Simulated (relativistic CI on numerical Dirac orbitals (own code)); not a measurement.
Energy levels of Ra⁴⁷⁺

Method of calculation: Dirac-Coulomb-Breit CI, KLI orbitals optimised for each configuration, QED by a radiative potential, unscaled Slater integrals (own radial code, finite nucleus).

CI space (outside the closed core [Ar] 3d10): 4s2 4p6 4d5, 4s2 4p6 4d4 4f, 4s2 4p5 4d6, 4s 4p6 4d5 4f, 4p6 4d7, 4p5 4d8, 4s2 4p6 4d3 5s2, 4s2 4p6 4d2 4f 5s2, 4s 4p6 4d3 4f 5s2. Double excitations out of closed p, d and f shells are left out; levels of such configurations are missing from the list, as are those of other unlisted configurations, and high levels can miss mixing partners.

The lowest level is 4s2 4p6 4d5 2D_5/2, with 26 % of that term; Hund's rules for 4s2 4p6 4d5 give 6S with J = 5/2, of which the calculation keeps J, while another term leads.

```
No.   Configuration  Term     J  E (cm⁻¹)    %  Next component (%)  Lifetime (s)   jj configuration (%)
  1     4s2 4p6 4d5    2D   5/2         0   26               24 4P                           4d5/2 (98)
  2     4s2 4p6 4d5    6S   5/2    306247   33               22 2F      1.09e-06   4d3/2^3 4d5/2^2 (96)
  3     4s2 4p6 4d5    4G   7/2    357383   31               25 2F      2.31e-06  4d3/2^3 4d5/2^2 (100)
  4     4s2 4p6 4d5    4D   3/2    364366   38               27 4P      1.06e-06   4d3/2^3 4d5/2^2 (99)
  5     4s2 4p6 4d5    2H  11/2    366566   45               31 4G                 4d3/2^3 4d5/2^2 (99)
  6     4s2 4p6 4d5    2G   9/2    388159   34               25 4G      1.42e-03   4d3/2^3 4d5/2^2 (99)
  7     4s2 4p6 4d5    2D   5/2    404266   36               24 4D      5.11e-05   4d3/2^3 4d5/2^2 (97)
  8     4s2 4p6 4d5    4P   1/2    420351   38               33 2S      2.11e-04   4d3/2^3 4d5/2^2 (95)
  9     4s2 4p6 4d5    2F   7/2    422486   40               35 2G      4.67e-05   4d3/2^3 4d5/2^2 (99)
 10     4s2 4p6 4d5    2D   3/2    495951   64               18 4F      1.33e-05   4d3/2^3 4d5/2^2 (95)
 11     4s2 4p6 4d5    6S   5/2    658642   37               26 2D      5.37e-07   4d3/2^2 4d5/2^3 (95)
 12     4s2 4p6 4d5    4D   7/2    698215   52               42 4G      9.46e-07  4d3/2^2 4d5/2^3 (100)
 13     4s2 4p6 4d5    4G  11/2    702967   50               49 2I      1.41e-06   4d3/2^2 4d5/2^3 (99)
 14     4s2 4p6 4d5    4G   9/2    710607   64               35 2G      1.41e-06   4d3/2^2 4d5/2^3 (98)
 15     4s2 4p6 4d5    4D   1/2    727741   79               18 2S      7.60e-07   4d3/2^2 4d5/2^3 (99)
 16     4s2 4p6 4d5    2I  13/2    728226  100                          7.08e-06  4d3/2^2 4d5/2^3 (100)
 17     4s2 4p6 4d5    4P   3/2    734782   54               35 4F      5.61e-07   4d3/2^2 4d5/2^3 (99)
 18     4s2 4p6 4d5    2F   5/2    740212   42               33 4D      1.00e-06   4d3/2^2 4d5/2^3 (98)
 19     4s2 4p6 4d5    2H   9/2    764243   52               47 4F      8.69e-07  4d3/2^2 4d5/2^3 (100)
 20     4s2 4p6 4d5    2G   7/2    775779   61               36 2F      2.81e-06  4d3/2^2 4d5/2^3 (100)
 21     4s2 4p6 4d5    4F   5/2    780247   65               26 2D      8.10e-07   4d3/2^2 4d5/2^3 (99)
 22     4s2 4p6 4d5    2D   3/2    784972   83               15 4D      2.06e-06   4d3/2^2 4d5/2^3 (94)
 23     4s2 4p6 4d5    4P   1/2    809504   47               42 2P      1.10e-06   4d3/2^2 4d5/2^3 (91)
 24     4s2 4p6 4d5    2G   7/2    811665   48               32 2F      1.60e-06   4d3/2^2 4d5/2^3 (98)
 25     4s2 4p6 4d5    2G   9/2    848070   80               10 2H      2.91e-06   4d3/2^2 4d5/2^3 (99)
 26     4s2 4p6 4d5    2P   3/2    909566   74               23 2D      2.77e-06   4d3/2^2 4d5/2^3 (99)
 27     4s2 4p6 4d5    2D   5/2    927208   81                9 2F      1.68e-06   4d3/2^2 4d5/2^3 (96)
 28     4s2 4p6 4d5    4P   5/2   1057153   34               26 2F      3.57e-07     4d3/2 4d5/2^4 (97)
 29     4s2 4p6 4d5    2F   7/2   1097847   28               27 4F      5.18e-07    4d3/2 4d5/2^4 (100)
 30     4s2 4p6 4d5    2H  11/2   1107422   54               27 2I      6.65e-07    4d3/2 4d5/2^4 (100)
 31     4s2 4p6 4d5    4D   3/2   1108689   32               28 2D      4.18e-07     4d3/2 4d5/2^4 (99)
 32     4s2 4p6 4d5    2G   9/2   1135366   51               19 4F      7.29e-07     4d3/2 4d5/2^4 (98)
 33     4s2 4p6 4d5    2D   5/2   1155757   59               23 2F      6.59e-07     4d3/2 4d5/2^4 (96)
 34     4s2 4p6 4d5    2G   7/2   1168356   50               36 2F      7.23e-07     4d3/2 4d5/2^4 (99)
 35     4s2 4p6 4d5    2P   1/2   1197180   45               38 2S      7.06e-07     4d3/2 4d5/2^4 (95)
 36     4s2 4p6 4d5    2D   3/2   1266002   74               16 2P      5.63e-07     4d3/2 4d5/2^4 (97)
 37     4s2 4p6 4d5    2D   5/2   1490958   37               24 2F      3.09e-07           4d5/2^5 (98)
 38  4s2 4p6 4d4 4f   4G°   5/2   2028254   27              21 2F°      4.61e-10     4d3/2^4 4f5/2 (91)
 39     4s2 4p5 4d6   4G°  11/2   2048340   42              33 6F°      8.05e-11   4p3/2^3 4d5/2^2 (95)
 40     4s2 4p5 4d6   4D°   7/2   2070760   30              18 2F°      3.47e-11   4p3/2^3 4d5/2^2 (77)
 41     4s2 4p5 4d6   2D°   5/2   2082462   30              25 4P°      7.34e-11   4p3/2^3 4d5/2^2 (95)
 42     4s2 4p5 4d6   4F°   9/2   2099610   40              22 2G°      7.53e-11   4p3/2^3 4d5/2^2 (95)
 43     4s2 4p5 4d6   2P°   1/2   2141004   40              21 2S°      7.84e-11   4p3/2^3 4d5/2^2 (95)
 44     4s2 4p5 4d6   4D°   7/2   2178331   32              18 2F°      7.16e-11   4p3/2^3 4d5/2^2 (75)
 45     4s2 4p5 4d6   2D°   5/2   2201620   15              12 4P°      3.14e-12   4p3/2^3 4d5/2^2 (57)
```

Energies count from the lowest computed level; ° marks odd parity; lifetimes are radiative, by E1, M1, E2, M2, E3 decay to levels of this space only; some are left blank where a channel outside the calculation adds to the decay or the decay crosses a small, uncertain gap. Filled j subshells are mostly left out of the jj labels.

The mean weight of the leading LS term, summed over parents, in these 45 levels is 48 %, and that of the leading jj configuration (from the same eigenvectors) 96 %, so jj coupling describes them better and the LS labels are nominal.

At this charge energies of transitions that change n are usually good to better than 1 %, and those within a shell (Δn = 0) to a few per cent.

LS names give the leading component of a level, which can be under half, so a name can repeat, a term be missing and a line seem to break the LS rules.

Run time: the run behind this took 1 s of wall time on one thread of Arm Neoverse V2. The host was shared with other jobs.
